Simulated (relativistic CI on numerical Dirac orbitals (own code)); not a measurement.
## Line list: Electric-dipole lines, Ra⁷⁰⁺

Computed by Dirac-Coulomb-Breit CI, KLI orbitals optimised for each configuration, QED by a radiative potential, unscaled Slater integrals (own radial code, finite nucleus).

Configuration list (outside the closed core [Ne]): 3s2.3p6, 3s2.3p5.3d, 3s.3p6.3d, 3s2.3p5.4s, 3s2.3p5.4p, 3s2.3p5.4d, 3s2.3p5.4f, 3s.3p6.4s, 3p6.3d.4p, 3s.3p6.4p, 3s.3p6.4d, 3s.3p6.4f, 3s2.3p5.5s, 3s2.3p5.5p, 3s2.3p5.5d, 3s2.3p5.5f, 3s2.3p5.5g, 3s.3p6.5s, 3s.3p6.5p, 3s2.3p5.6s, 3s.3p6.5d, 3s2.3p5.6p, 3p6.3d2, 3p5.3d3, 3p5.3d2.4s, 3p5.3d2.4p, 3p5.3d2.4d, 3p5.3d2.4f, 3p6.3d.4s, 3p5.3d.4s2, 3p5.3d.4s.4p, 3p5.3d.4s.4d, 3p5.3d.4s.4f. Double excitations out of closed p, d and f shells are left out; levels of such configurations are missing from the list, as are those of other unlisted configurations, and high levels can miss mixing partners. These lack a partner that the ground configuration has and come out too high: 3s2.3p5.5s, 3s2.3p5.5p, 3s2.3p5.5d, 3s2.3p5.5f, 3s2.3p5.5g.

```tsv
λ vac (Å)	Lower	Upper	A (s⁻¹)	gf	Branching (%)
2.2741	3s2.3p5.3d 3F°_4 [6]	3s2.3p5.5f 3G_5 [209]	1.53e+14	1.31e+00	69.3
2.9433	3s2.3p6 1S_0 [1]	3s2.3p5.4d 1P°_1 [127]	4.43e+14	1.73e+00	99.9
3.0818	3s2.3p5.3d 3F°_2 [10]	3s2.3p5.4f 3G_3 [177]	4.17e+14	4.16e+00	93.6
3.0830	3s2.3p5.3d 3P°_0 [2]	3s2.3p5.4f 3D_1 [138]	2.14e+14	9.17e-01	46.6
3.0859	3s.3p6.3d 3D_1 [14]	3s.3p6.4f 3F°_2 [185]	3.77e+14	2.69e+00	80.8
3.0874	3s2.3p5.3d 3P°_1 [3]	3s2.3p5.4f 3D_2 [141]	2.54e+14	1.81e+00	55.9
3.0901	3s2.3p5.3d 3D°_2 [5]	3s2.3p5.4f 3F_3 [142]	3.31e+14	3.32e+00	74.0
3.0906	3s.3p6.3d 3D_2 [15]	3s.3p6.4f 3F°_3 [186]	4.11e+14	4.12e+00	87.9
3.0906	3s2.3p5.3d 3F°_3 [4]	3s2.3p5.4f 3G_4 [140]	4.13e+14	5.33e+00	93.4
3.1111	3s2.3p5.3d 3D°_1 [11]	3s2.3p5.4f 3F_2 [178]	3.64e+14	2.64e+00	82.6
3.2015	3s2.3p5.3d 3P°_2 [12]	3s2.3p5.4f 3D_3 [179]	4.12e+14	4.43e+00	95.0
3.2040	3s.3p6.3d 3D_3 [16]	3s.3p6.4f 3F°_4 [187]	4.29e+14	5.94e+00	95.3
3.2042	3s2.3p5.3d 3F°_3 [13]	3s2.3p5.4f 3G_4 [180]	4.27e+14	5.91e+00	100.0
3.2050	3s2.3p5.3d 3F°_4 [6]	3s2.3p5.4f 3G_5 [147]	4.26e+14	7.21e+00	100.0
3.2056	3s2.3p5.3d 1D°_2 [7]	3s2.3p5.4f 1F_3 [149]	3.58e+14	3.86e+00	82.3
3.2120	3s2.3p5.3d 3D°_3 [8]	3s2.3p5.4f 3F_4 [151]	3.82e+14	5.31e+00	89.2
3.2130	3s.3p6.3d 1D_2 [17]	3s.3p6.4f 1F°_3 [188]	4.10e+14	4.44e+00	91.9
3.2387	3s2.3p5.3d 1P°_1 [9]	3s2.3p5.4f 1D_2 [153]	3.41e+14	2.68e+00	81.0
11.237	3s2.3p5.3d 3F°_3 [4]	3s.3p6.3d 3D_2 [15]	1.48e+13	1.40e+00	69.8
11.239	3s2.3p5.3d 3F°_4 [6]	3s.3p6.3d 3D_3 [16]	1.36e+13	1.80e+00	64.8
```

Terms are leading LS components. Brackets give the number of a level in order of energy, since labels repeat. The list gives strong lines, with weight on those to low levels, without lines whose two gauges differ by over a factor of 2.5, among the lowest 400 of 2042 levels, so that lines to higher ones, which can be the strongest, are missing. Levels whose partners in the same complex of configurations lie outside the list can be far off, and so can their lines. Rates are taken at the computed energies, electric ones in the length gauge.

At this charge energies of transitions that change n are usually good to better than 1 %, and those within a shell (Δn = 0) to a few per cent.

LS names give the leading component of a level, which can be under half, so a name can repeat, a term be missing and a line seem to break the LS rules.

Time and hardware: the calculation behind this needed 3.8 s (wall time) on one thread of AMD EPYC 7R43 (Zen 3). The host was shared, so the time is rough.
